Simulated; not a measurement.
A nudged elastic band was laid between two geometries of C₂H₄AlSi (8 atoms, charge -1, multiplicity 1).

Theory: RKS B3LYP-D4/def2-SVP.

```json
{
 "movable images": "7",
 "climbing image": "yes",
 "spring": "5.0 eV/Å²",
 "optimiser": "quadratic models (default)",
 "start path": "IDPP",
 "force threshold": "0.03 eV/Å",
 "iteration limit": "10",
 "end points": "relaxed"
}
```

First end point:

```xyz
8
Properties=species:S:1:pos:R:3
C 1.936 -2.264 2.019
C 1.597 -1.288 1.284
Al 1.084 0.117 0.220
Si -1.229 0.446 -0.633
H 2.029 1.315 -0.304
H -1.867 1.737 -0.171
H -1.315 0.549 -2.139
H -2.236 -0.613 -0.276
```

Last end point:

```xyz
8
Properties=species:S:1:pos:R:3
C 2.842 -2.213 0.071
C 2.042 -1.265 0.330
Al 0.866 0.099 0.689
Si -1.284 0.450 -0.515
H 1.043 1.240 1.814
H -1.442 1.841 -1.086
H -1.568 -0.463 -1.676
H -2.500 0.312 0.373
```

Question: Which bonds break or form, and what moves?

Answer: No bond is made or broken. The dihedral C2–Al3–Si4–H7 goes from -124 to -5°. The two ends are copies of one structure, up to a mirror image or an exchange of like atoms.

Question: What energy profile does the band end with?

Answer: The forces met the threshold. The highest image is number 4 of 0 to 8, 0.005 eV above the ends, which have the same energy within 2 meV. The top lies less than 8 meV above the higher end, about what the thresholds resolve: that end is a shoulder or a very shallow well. Another band between the same ends (7 images) ends at a top of the same energy, where a vibrational analysis finds 1 clearly imaginary mode. Limits of this set-up: an anion without diffuse functions, the dipole of an ion depends on the origin.

```
image  path coordinate (Å)  energy (eV)  dihedral C2–Al3–Si4–H7 (°)
    0                 0.00        0.000                        -124
    1                 0.48        0.001                        -108
    2                 0.95        0.002                         -93
    3                 1.43        0.004                         -78
    4                 1.90        0.005                         -63
    5                 2.37        0.005                         -48
    6                 2.84        0.003                         -34
    7                 3.32        0.001                         -19
    8                 3.79        0.000                          -5
```

Question: What is the geometry of the highest image?

Answer: 
```xyz
8
Properties=species:S:1:pos:R:3:forces:R:3
C 2.360 -2.546 0.806 0.00 0.00 0.00
C 1.810 -1.411 0.669 0.01 -0.01 0.01
Al 1.005 0.227 0.469 -0.01 0.01 0.00
Si -1.270 0.476 -0.515 0.00 0.00 0.00
H 1.629 1.654 0.875 0.00 0.00 0.00
H -1.816 1.885 -0.544 0.00 0.00 0.00
H -1.373 0.025 -1.950 0.00 0.00 0.00
H -2.345 -0.311 0.190 0.00 0.00 0.00
```

Time of the run: 2.3 min on 1 thread of Arm Neoverse V2, with other jobs on the host, peak memory 0.16 GiB.
